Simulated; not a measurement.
`CB(O)C(=N)S` + H₂ → `N=CS` + `CBO`  (hydrogenolysis of a C–B bond)

Isolated molecules relaxed with PBE0-D4/def2-TZVP; ΔE leaves out vibrations. CBS: MP2 limit from def2 TZ/QZ plus the TZ coupled-cluster correction, frozen cores. This one scheme is used for every species. DFT in def2-TZVPP. B3LYP here is the variant with VWN-RPA as its local correlation; programs differ in this. Each species was taken in one conformer, which may not be the lowest.

CCSD(T)/CBS gives -10.6 kJ/mol.

Task: Another level gave -22.8 kJ/mol. Which?
A. B3LYP/def2-TZVPP
B. HF/def2-TZVPP
C. PBE0-D4/def2-TZVPP
D. PBE0/def2-TZVPP

Result: D. PBE0 -22.8, HF/def2-TZVPP -46.2, PBE0-D4 -13.9, B3LYP -30.6 kJ/mol.

Largest T1 diagnostic among the species: 0.014.

The D4 term adds +15.8 kJ/mol with B3LYP and +8.8 kJ/mol with PBE0; it sums over pairs of atoms, weighted by their polarisabilities, and B3LYP, whose exchange is more repulsive, gets the larger term. In def2-TZVPP, CCSD(T) changes the Hartree–Fock value by +32.9 kJ/mol (the triples alone add +6.9 kJ/mol) and MP2 changes it by +37.0 kJ/mol.

CCSD(T)/CBS has its own doubt, a few kJ/mol and more with outer-core shells, so smaller differences from it don't rank the levels.

Wall times of runs on species here (2 to 12 atoms): PBE0-D4/def2-TZVPP single point (4 runs), 0.05 to 9.5 s each; PBE0-D4/def2-TZVP vibrational analysis (3 runs), 0.15 s to 3 min each. They ran on 2 to 4 threads of AMD EPYC 7R13 or AMD EPYC 7R43 (where recorded). Some hosts were shared with other jobs. The program was a development build.
